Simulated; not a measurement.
MCp2(CN)2 with several metals: r2SCAN-D4/def2-TZVP single points on relaxed structures, gas phase. Core potentials for Hf, Zr, no spin–orbit coupling. Names give formal oxidation states. The structures are stationary points that may keep the symmetry of their start.

```json
{"species": "HfCp2(CN)2 (C12H10HfN2)", "atoms": "25", "state": "singlet", "geometry": "PBE-D4/def2-SVP", "HOMO (eV)": "-6.95", "LUMO (eV)": "-3.48", "gap (eV)": "3.47", "vertical triplet (eV)": "3.25", "point group (within 0.1 Å)": "–"}
{"species": "TiCp2(CN)2 (C12H10N2Ti)", "atoms": "25", "state": "singlet", "geometry": "PBE-D4/def2-SVP", "HOMO (eV)": "-6.77", "LUMO (eV)": "-4.21", "gap (eV)": "2.56", "vertical triplet (eV)": "2.28", "point group (within 0.1 Å)": "–"}
```

Question: Estimate the rows for ZrCp2(CN)2 (C12H10N2Zr) (singlet, PBE-D4/def2-SVP geometry).

Answer: 
```tsv
species	atoms	state	geometry	HOMO (eV)	LUMO (eV)	gap (eV)	vertical triplet (eV)	point group (within 0.1 Å)
ZrCp2(CN)2 (C12H10N2Zr)	25	singlet	PBE-D4/def2-SVP	-6.99	-3.67	3.32	3.10	–
```

The gap (eV) runs from 2.56 (TiCp2(CN)2) to 3.47 (HfCp2(CN)2). The vertical triplet (eV) runs from 2.28 (TiCp2(CN)2) to 3.25 (HfCp2(CN)2).

Timing: 12 of the runs behind this (inputs of 25 atoms) took 2.6 to 71 s of wall time each (median 7.8 s), on one NVIDIA H100 GPU, with 2 threads of AMD EPYC 7R13. The hosts and some GPUs were shared, and the program was a development build.
